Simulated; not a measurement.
`C=C(F)BC` + H₂S → `C=C(F)BS` + CH₄ at 700 K and 1 bar (ligand exchange at a B–C bond).

Gas-phase electronic energies from the program, PBE0-D4/def2-TZVP geometries. CCSD(T)/CBS adds triple-zeta CCSD(T) − MP2 to the extrapolated MP2 energy (def2 sets, frozen cores). This one scheme is used for every species. One conformer a species, not always the lowest.

```
   species  CCSD(T)/CBS energy (Eh)  H − E (kJ/mol)  S (J/(mol·K))
`C=C(F)BC`               -242.32614           293.6          439.6
       H₂S               -398.97279            64.8          236.9
`C=C(F)BS`               -600.87298           219.2          422.7
       CH₄                -40.46206           145.9          224.0
```

H − E and S are ideal-gas, rigid-rotor, harmonic terms from PBE0-D4/def2-TZVP, for one conformer and one mirror image of each species. 1 Eh = 2625.50 kJ/mol, R = 8.31446 J/(mol·K).

Question: By hand: ΔE, ΔH, ΔS and ΔG.

Answer: ΔE = (-600.87298) + (-40.46206) − (-242.32614) − (-398.97279) = -0.03611 Eh = -94.8 kJ/mol. Δ(H − E) = 219.2 + 145.9 − 293.6 − 64.8 = 6.7, so ΔH = -88.1 kJ/mol. ΔS = 422.7 + 224.0 − 439.6 − 236.9 = -29.8 J/(mol·K). ΔG = -88.1 − 700 × (-29.8)/1000 = -67.2 kJ/mol.

Question: By hand: the equilibrium constant, and the temperature at which ΔG would vanish if ΔH and ΔS stayed fixed.

Answer: log₁₀ K = −ΔG/(RT ln 10) = 5.0. ΔG = 0 at ΔH/ΔS = 2956 K, far beyond where these terms or the molecules hold.

ΔH outweighs TΔS. A doubt of 5 kJ/mol in ΔE shifts log₁₀ K by 0.4 here. Other conformers and mirror images would add mixing entropy, several J/(mol·K) or more a flexible species. These are equilibria of isolated gas molecules and say nothing of rates. Largest T1 diagnostic: 0.014 (customary marks: 0.02 for closed shells, 0.045 for open ones).

Wall times of runs on species here (3 to 11 atoms): PBE0-D4/def2-TZVP relaxation (4 runs), 0.6 to 39 s each; PBE0-D4/def2-TZVP vibrational analysis (4 runs), 1.7 s to 2.9 min each. They ran on 2 to 4 threads of Arm Neoverse V1 or Intel Xeon 6975P-C (where recorded). Some hosts were shared, and the program was a development build.
